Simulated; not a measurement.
Reactions of C2H7BF2Si (`C[SiH2]CB(F)F`).

Computed with an electronic-structure code on PBE0-D4/def2-TZVP structures; ΔE is electronic, products minus reactants. CCSD(T)/CBS is the MP2 limit (def2-TZVPP, def2-QZVPP) plus CCSD(T) − MP2 in def2-TZVPP, frozen cores. This one scheme is used for every species. DFT in def2-TZVPP. Elements past krypton have def2 core potentials. For Ge, Se, Te outer-core shells are correlated without core-valence functions, which leaves a few kJ/mol of doubt a bond. Scalar relativity is left out up to krypton. Each species was taken in one conformer, which may not be the lowest.

| reaction | CCSD/CBS(def2) (kJ/mol) | r2SCAN-D4 (kJ/mol) |
| --- | --- | --- |
| `C[SiH2]CB(F)F` + `C=[CH][GeH2][OH]` → `C[SiH2][GeH2][OH]` + `C=CCB(F)F` | 30 | 25 |
| `C[SiH2]CB(F)F` + difluoromethane → `C[SiH2]C(F)F` + `CB(F)F` | 38 | 35 |
| `C[SiH2]CB(F)F` + `[SiH3][TeH]` → `C[SiH2][Te][SiH3]` + `CB(F)F` | -62 | -61 |
| `C[SiH2]CB(F)F` + `CBC=O` → `O=CB(F)F` + `CBC[SiH2]C` | 16 | 21 |
| `C[SiH2]CB(F)F` + `OB[SiH3]` → `C[SiH2]BO` + `FB(F)C[SiH3]` | 6 | 7 |
| `C[SiH2]CB(F)F` + H–F → boron trifluoride + `C[SiH2]C` | -115 | -119 |
| `C[SiH2]CB(F)F` + `C#C[Se]C` → `C[Se]B(F)F` + `C#CC[SiH2]C` | -44 | -45 |

Task: Give the CCSD(T)/CBS values in the same order. (An estimate is asked.)

Result: the program gave: 30, 38, -64, 15, 6, -112, -43 kJ/mol.

Largest T1 diagnostic: 0.016, for `CBC=O`.

Wall-clock times of runs on species here: CCSD(T)/def2-TZVPP single point (21 runs), 0.25 s to 11 min each. They ran on 2 to 4 threads of various AMD EPYC, Arm Neoverse and Intel Xeon processors (where recorded), plus one NVIDIA H100 GPU for one of the runs. Some shared hosts and GPUs; development build.
